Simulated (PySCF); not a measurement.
A side-by-side comparison of computed properties.

First species: AlCl2Ph, C6H5AlCl2.
Z-matrix (Å and degrees, PBE0-D3(BJ)/def2-SVP geometry), rows numbered from 1:
```
Al
Cl  1  2.0957
Cl  1  2.0950  2  118.97
C   1  1.9225  2  120.43  3   179.53
C   4  1.4064  1  120.90  2    -0.78
C   5  1.3932  4  120.88  1  -179.09
C   6  1.3949  5  119.81  4    -0.03
C   7  1.3948  6  120.22  5    -0.03
C   8  1.3931  7  119.86  6     0.07
H   5  1.0944  4  119.89  1     0.85
H   6  1.0928  5  120.08  4   179.90
H   7  1.0928  6  119.89  5   179.90
H   8  1.0928  7  120.12  6  -179.99
H   9  1.0944  4  119.92  1    -0.82
```

Second species: C₅H₉BO₃.
Z-matrix (Å and degrees, PBE0-D3(BJ)/def2-SVP geometry), rows numbered from 1:
```
C 
O   1  1.3885
C   2  1.4111  1  114.14
B   3  1.5974  2  109.65  1  -178.41
O   4  1.5389  3  108.41  2    58.01
C   5  1.2679  4  121.64  3   -92.15
C   6  1.3919  5  123.97  4   -11.76
C   7  1.3914  6  116.34  5    -5.31
O   8  1.2685  7  124.13  6     5.33
H   1  1.1095  2  112.12  3   -60.81
H   1  1.1006  2  108.43  3   179.63
H   1  1.1095  2  112.07  3    60.08
H   3  1.1117  2  110.51  1   -57.30
H   3  1.1115  2  110.56  1    59.91
H   4  1.2148  3  115.43  2   179.94
H   6  1.1008  5  115.25  4   171.44
H   7  1.0877  6  121.65  5  -179.07
H   8  1.1004  7  120.69  6  -171.36
```

Levels: wB97X-D/def2-SVPD for HOMO energy, LUMO energy, HOMO–LUMO gap and static isotropic polarisability; TDDFT wB97X-D/def2-SVPD for lowest singlet excitation; TDA wB97X-D/def2-SVPD for lowest triplet excitation (Tamm–Dancoff). Geometries: PBE0-D3(BJ)/def2-SVP. All species are isolated and taken at one optimised geometry, non-relativistic unless stated. Electronic properties by PySCF.

The conformers computed, where there is a choice (atom-mapped SMILES and torsion angles):
- `[CH3:1][O:2][CH2:3][B@@H-:4]1[O:5][CH:6]=[CH:7][CH:8]=[O+:9]1`: C1–O2–C3–B4 -178°, O2–C3–B4–O5 58°

```
                                property  column X  column Y
                             HOMO energy  -9.48 eV  -8.71 eV
                             LUMO energy   0.03 eV  -0.51 eV
                           HOMO–LUMO gap   9.51 eV   8.20 eV
               lowest singlet excitation   5.17 eV   3.79 eV
lowest triplet excitation (Tamm–Dancoff)   4.04 eV   2.67 eV
         static isotropic polarisability  117.7 au   84.9 au
```

Question: Which column belongs to which species?

Answer: Column X is the first species and column Y the second. The first has 14 atoms and 88 electrons, the second 18 and 68.

Question: How does each property change from the first species to the second?

Answer: HOMO energy +0.77 eV; LUMO energy -0.54 eV; HOMO–LUMO gap -1.31 eV; lowest singlet excitation -1.38 eV; lowest triplet excitation (Tamm–Dancoff) -1.37 eV; static isotropic polarisability -32.8 au.

On the first: S1 lies 4.34 eV below the HOMO–LUMO gap; its leading configuration is HOMO→LUMO, weight 0.69. The polarisability is 17.44 Å³ as a volume (1 au = 0.148185 Å³), or 1.34 au for each of the 88 electrons.

On the second: S1 lies 4.41 eV below the HOMO–LUMO gap; its leading configuration is HOMO→LUMO, weight 0.99. The principal polarisabilities are 76.7, 85.7 and 92.4 au; their mean is the isotropic value.

Run times: of two timed runs behind this (TDDFT wB97X-D/def2-SVPD; inputs of 14 to 18 atoms), the shorter took 3.3 min of wall time and the longer 14 min, on one thread of Intel Xeon at 2.5 GHz. The hosts were shared with other jobs, which can slow a run.
